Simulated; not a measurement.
Results of a calculation; reference values are marked as such.
Question: Code: a radial shooting solver on a logarithmic mesh with Libxc functionals. Model: Dirac Kohn-Sham, PBE, spin-unpolarised, spherical densities, finite nucleus; open shells fill j = l - 1/2 first; Fermi nuclear charge, rms radius of each element as measured or else 0.836 A^(1/3) + 0.57 fm. Each species is in its NIST ground configuration. Rank At, Br, Cl, F, I by radius at which the density is 0.001 e/bohr^3 (bohr), largest first.

Answer: At 4.65, I 4.52, Br 4.16, Cl 3.91, F 3.13.

Cost: 10 timed runs behind this took 0.06 to 0.22 s of wall time each (median 0.13 s), on one thread (processor not recorded).
